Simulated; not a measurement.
Reactions of `[NH2][Zn][SH]`.

Isolated molecules relaxed with PBE0-D4/def2-TZVP; ΔE leaves out vibrations. CCSD(T)/CBS adds triple-zeta CCSD(T) − MP2 to the extrapolated MP2 energy (def2 sets, frozen cores). This one scheme is used for every species, atoms too. Functionals use def2-TZVPP. Open shells (•) are unrestricted, without spin–orbit coupling. Spin–orbit coupling would lower the free atoms: a little for S. Bonds to Br, Zn are less sure, by a few kJ/mol each and by 10 to 20 or more in all where they break to atoms, as the def2 sets lack core-valence functions. Scalar relativity is left out up to krypton. Each species was taken in one conformer, which may not be the lowest.

| reaction | CCSD/CBS(def2) (kJ/mol) | r2SCAN-D4 (kJ/mol) | PBE-D4 (kJ/mol) | MP2/CBS(def2) (kJ/mol) | CCSD(T)/CBS(def2) (kJ/mol) |
| --- | --- | --- | --- | --- | --- |
| `[NH2][Zn][SH]` + `CC[SiH2]CS` → `C[CH2][Zn][NH2]` + `SC[SiH2]S` | 60 | 53 | 47 | 53 | 57 |
| `[NH2][Zn][SH]` + `CCC(C)Br` → `[NH2][Zn][Br]` + `CCC(C)S` | -50 | -43 | -39 | -45 | -47 |
| `[NH2][Zn][SH]` + CH₃OH → `C[O][Zn][NH2]` + H₂S | 69 | 67 | 67 | 70 | 68 |
| `[NH2][Zn][SH]` + acetaldehyde → `[NH2][Zn][CH2]C=O` + H₂S | 98 | 92 | 87 | 94 | 95 |
| `[NH2][Zn][SH]` + `BOCCO` → `O[CH2][Zn][SH]` + `BOCN` | 78 | 65 | 55 | 79 | 76 |
| `[NH2][Zn][SH]` → 3 H• + N• + S• + Zn (atom) | 1591 | 1624 | 1645 | 1656 | 1622 |
| `[NH2][Zn][SH]` + H₂O → `[OH][Zn][SH]` + NH₃ | -23 | -25 | -22 | -21 | -23 |
| `[NH2][Zn][SH]` + `O[Si](O)(Cl)Cl` → `[OH][Zn][SH]` + `N[Si](O)(Cl)Cl` | 16 | 19 | 16 | 17 | 16 |
| `[NH2][Zn][SH]` + H₂O → `[NH2][Zn][OH]` + H₂S | 61 | 58 | 58 | 61 | 61 |
| `[NH2][Zn][SH]` + CH₃SH → `C[S][Zn][SH]` + NH₃ | -71 | -71 | -71 | -71 | -71 |

Largest T1 diagnostic: 0.017, for Zn (atom).

Wall-clock times of runs on species here (3 to 15 atoms): PBE-D4/def2-TZVPP single point (23 runs), 0.2 to 4.3 s each on 2 to 4 threads, plus one NVIDIA H100 GPU for 2 of the runs; PBE0-D4/def2-TZVP vibrational analysis (18 runs), 0.8 s to 4.3 min each on 2 to 4 threads, plus one NVIDIA H100 GPU for one of the runs. They ran on various AMD EPYC, Arm Neoverse and Intel Xeon processors (where recorded). Some hosts and some GPUs were shared with other jobs. The program was a development build.
